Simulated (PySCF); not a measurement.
Several orderings of computed values.

All species are isolated and taken at one optimised geometry, non-relativistic unless stated; the electronic structure was computed with PySCF and density fitting.

Dipoles, sizes and rotational constants follow the conformer. The torsions of the flexible species, by atom-mapped SMILES:
- `[CH3:1][S:2][Si@@:3]1([CH3:4])[CH2:5][CH2:6][C@@H:7]1[C:8]#[N:9]`: C1–S2–Si3–C4 -31°
- `[OH:1][C:2]([F:3])([F:4])[F:5]`: H–O1–C2–F3 58°
- `[NH2:1][c:2]1[cH:3][cH:4][o:5][cH:6]1`: H–N1–C2–C3 -162°, H–N1–C2–C3 -35°

The conformers of `N[CH2][GeH]1[CH2]CC[CH2]1` aren't listed.

**Question.** Rank by HOMO energy, highest first (B3LYP/def2-SVPD at PBE0-D3(BJ)/def2-SVP geometries).
A. `C=C(C)C#CC(Cl)(Cl)Cl`
B. `OC(F)(F)F`
C. `N[CH2][GeH]1[CH2]CC[CH2]1`
D. `CS[Si@@]1(C)CC[C@@H]1C#N`

**Answer.** C (-6.11 eV), D (-6.90 eV), A (-7.23 eV), B (-10.44 eV).

**Question.** Give the two extremes of that set in hartree.

**Answer.** `OC(F)(F)F`: -0.384 Eh; `N[CH2][GeH]1[CH2]CC[CH2]1`: -0.225 Eh.

**Question.** Rank by smallest rotational constant, lowest first (PBE0-D3(BJ)/def2-SVP).
A. `Nc1ccoc1`
B. `C=C(C)C#CC(Cl)(Cl)Cl`
C. `C#CC(Cl)Cl`
D. `CS[Si@@]1(C)CC[C@@H]1C#N`

**Answer.** B (0.479 GHz), D (0.692 GHz), C (1.608 GHz), A (2.549 GHz).

**Question.** Give the two extremes of that set in cm⁻¹.

**Answer.** `C=C(C)C#CC(Cl)(Cl)Cl`: 0.0160 cm⁻¹; `Nc1ccoc1`: 0.0850 cm⁻¹.

**Question.** Rank by static isotropic polarisability, highest first (B3LYP/def2-SVPD at PBE0-D3(BJ)/def2-SVP geometries).
A. `CS[Si@@]1(C)CC[C@@H]1C#N`
B. `OC(F)(F)F`
C. `C=C(C)C#CC(Cl)(Cl)Cl`
D. `N[CH2][GeH]1[CH2]CC[CH2]1`

**Answer.** C (125.1 au), A (121.4 au), D (99.7 au), B (22.5 au).

**Question.** By how much do the two ends of that ranking differ?

**Answer.** By 102.6 au, between `C=C(C)C#CC(Cl)(Cl)Cl` and `OC(F)(F)F`.

Wall-clock times: PBE0-D3(BJ)/def2-SVP geometry optimisation (4 runs, 7 to 20 atoms), 11 s to 5 min each; TDDFT B3LYP/def2-SVPD (4 runs, 6 to 20 atoms), 24 s to 5.2 min each. They ran on one thread of Arm Neoverse N1 or Arm Neoverse V2 (where recorded). The times give a sense of scale, and aren't a controlled comparison. Some hosts were shared with other jobs.
